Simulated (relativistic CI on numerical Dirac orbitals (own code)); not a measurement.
## One change at a time: Rn34+

Base calculation: Dirac-Coulomb-Breit CI, orbitals from a KLI potential per configuration, QED by a radiative potential, unscaled Slater integrals.

CI space (outside the closed core [Ar] 3d10 4p6 4d10): 4s²4f⁶, 4s²4f⁵5s, 4s²4f⁵5p, 4s4f⁷, 4s²4f⁵6s. Levels of other configurations are missing.

Variants: (1) one mean potential for all configurations. Shifts of the energy above 4s²4f⁶ ⁵D0, in cm⁻¹, for the lowest level and the first level of each name with at least 55 % of one term (blank where a level changes its place among those of its configuration and J or its character, or is not in the variant):

```tsv
Level	Base	Δ(1)
4s²4f⁶ ⁵D0	0.0	0.0
4s²4f⁶ ⁷F2	67408.9	-890.5
4s²4f⁶ ⁷F3	85868.0	-965.9
4s²4f⁶ ⁷F4	98835.4	-975.4
4s²4f⁶ ⁷F0	103519.1	-927.7
4s²4f⁶ ³O11	240622.6	-973.2
4s²4f⁶ ³O12	245009.7	-975.5
```

At this charge energies of transitions that change n are usually good to better than 1 %, and those within a shell (Δn = 0) to a few per cent. Terms inside the open d or f shell come out 10 to 20 % too wide with unscaled integrals.

Ionisation energy from the two ground configurations alone: base 1379.77 eV. The NIST ASD value (theoretical) is 1390 eV.

LS names give the leading component of a level, which can be under half, so a name can repeat, a term be missing and a line seem to break the LS rules.

Time and hardware: of two timed runs behind this, the shorter took 2.4 s of wall time and the longer 2.5 s, on one thread (processor not recorded).
